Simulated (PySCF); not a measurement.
Multinuclear NMR of C₆H₁₄O₂Si

Numbering as in the mapped SMILES `[CH3:1][O:2][C@H:3]([O:4][CH:5]1[CH2:6][CH2:7]1)[SiH2:8][CH3:9]`; H(Xn) means a hydrogen on atom n. Ha(C6), Ha(C7) are cis to O4 on the ring; Ha(Si8) is pro-R; Hb(Si8) is pro-S; Hb(C6), Hb(C7) are trans to O4 on the ring.

Single conformer, averaged over atoms made equivalent by symmetry, fast rotation or ring inversion, relativity neglected, gas phase. GIAO PBE0/pcSseg-1 shieldings; coordinates at the GFN2-xTB level; PySCF 2.14.

(1) Where does ²⁹Si resonate?

(2) Where does ¹⁷O resonate?

Results:

(1) 
```json
{"atoms": "Si8", "environment": "silicon bonded to 2 C, 2 H", "σ (ppm)": "391.2", "δ (ppm)": "-41.6"}
```

Shieldings were converted by a linear fit to measured shifts: ²⁹Si (scatter 8.9 ppm rms, 25.8 ppm with the 6 outliers that the fit left out vs TMS, solution or neat liquid). Occasional misses reach two or three times the rms, and more in compound classes unlike the fitted ones.

On a 400 MHz spectrometer ²⁹Si resonates near 79.5 MHz, so 1 ppm is 79.5 Hz.

(2) 
```json
{"atoms": "O4", "environment": "ether oxygen", "σ (ppm)": "227.5", "δ (ppm)": "59.4"}
{"atoms": "O2", "environment": "ether oxygen", "σ (ppm)": "262.9", "δ (ppm)": "27.2"}
```

Shieldings were converted by a linear fit to measured shifts: ¹⁷O (scatter 10.7 ppm rms, 12.2 ppm with the 3 outliers that the fit left out vs liquid water, solution or neat liquid). A few per cent of atoms miss by over 2 rms, more outside the fitted compound classes.

On a 300 MHz spectrometer ¹⁷O resonates near 40.7 MHz, so 1 ppm is 40.7 Hz.

Timing: the PBE0/pcSseg-1 NMR shielding run behind this (23 atoms in its input) took 88 s (wall time) on one thread of Arm Neoverse N1, with a peak memory of 1.1 GiB. The host was shared with other jobs, which can slow a run.
